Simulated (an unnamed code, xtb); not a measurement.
C5H7BrO2: 8 structures ranked

8 gas-phase structures of C5H7BrO2, from a drawn sample of its isomers (lower ones may exist). Each was relaxed with GFN2-xTB; where two conformers were screened, the lower at r2SCAN-D4/def2-SVP is listed:

A. `O=C1OC[C@@H]1CCBr`, a singlet
B. `C/C(=C/Br)COC=O`, a singlet
C. `O=C1CC[C@H](Br)CO1`, a singlet
D. `C/C(=C\C(=O)O)CBr`, a singlet
E. `COC(=O)/C=C(/C)Br`, a singlet
F. `CO[C@@H]1C=C(Br)OC1`, a singlet
G. `C[C@]1(CBr)COC1=O`, a singlet
H. `C/C(Br)=C\COC=O`, a singlet

Question: Make a reasoned guess at their ranking by r2SCAN-D4/def2-SVP single-point energy.

Answer: Calculated order at r2SCAN-D4/def2-SVP: C (0.0), D (3.8), G (13.0), A (14.8), E (15.7), H (21.1), B (21.9), F (44.9) kcal/mol. Less than 1 kcal/mol parts A and E; H and B, so the order within those pairs means little.

Energies above the lowest of each column, in kcal/mol; the last columns are at B3LYP-D3(BJ)/def2-SVP geometries and were run for some of them only (a dash: not run or not comparable):

```json
{"structure": "C", "GFN2-xTB": "0.0", "HF/STO-3G": "0.0", "r2SCAN-D4/def2-SVP": "0.0", "B3LYP-D3(BJ)/def2-SVP": "0.0", "CCSD(T)/def2-SVP + ΔMP2/def2-TZVPP": "0.0"}
{"structure": "D", "GFN2-xTB": "13.7", "HF/STO-3G": "35.5", "r2SCAN-D4/def2-SVP": "3.8", "B3LYP-D3(BJ)/def2-SVP": "1.9", "CCSD(T)/def2-SVP + ΔMP2/def2-TZVPP": "1.2"}
{"structure": "G", "GFN2-xTB": "11.8", "HF/STO-3G": "12.2", "r2SCAN-D4/def2-SVP": "13.0", "B3LYP-D3(BJ)/def2-SVP": "13.2", "CCSD(T)/def2-SVP + ΔMP2/def2-TZVPP": "9.9"}
{"structure": "A", "GFN2-xTB": "13.6", "HF/STO-3G": "12.7", "r2SCAN-D4/def2-SVP": "14.8", "B3LYP-D3(BJ)/def2-SVP": "14.5", "CCSD(T)/def2-SVP + ΔMP2/def2-TZVPP": "–"}
{"structure": "E", "GFN2-xTB": "17.8", "HF/STO-3G": "33.7", "r2SCAN-D4/def2-SVP": "15.7", "B3LYP-D3(BJ)/def2-SVP": "14.0", "CCSD(T)/def2-SVP + ΔMP2/def2-TZVPP": "–"}
{"structure": "H", "GFN2-xTB": "23.5", "HF/STO-3G": "42.7", "r2SCAN-D4/def2-SVP": "21.1", "B3LYP-D3(BJ)/def2-SVP": "–", "CCSD(T)/def2-SVP + ΔMP2/def2-TZVPP": "–"}
{"structure": "B", "GFN2-xTB": "23.4", "HF/STO-3G": "41.7", "r2SCAN-D4/def2-SVP": "21.9", "B3LYP-D3(BJ)/def2-SVP": "–", "CCSD(T)/def2-SVP + ΔMP2/def2-TZVPP": "–"}
{"structure": "F", "GFN2-xTB": "25.5", "HF/STO-3G": "19.1", "r2SCAN-D4/def2-SVP": "44.9", "B3LYP-D3(BJ)/def2-SVP": "–", "CCSD(T)/def2-SVP + ΔMP2/def2-TZVPP": "–"}
```

Every level run on C puts it lowest or level with the lowest. Flexible structures stand in one conformer each, not always the lowest. Frequencies (GFN2-xTB) were run for C, D, G alone. ΔMP2 is the change of the MP2 energy from the smaller to the larger basis.

Over these structures GFN2-xTB departs from r2SCAN-D4/def2-SVP by 4.9 kcal/mol on average once a common shift is removed. The r2SCAN-D4/def2-SVP energy: about 2.6 s on a shared host (unnamed code).

Hardware used for the timed runs behind this: 4 threads of Arm Neoverse V1. The machines were shared with other jobs. The unnamed code was a development build.
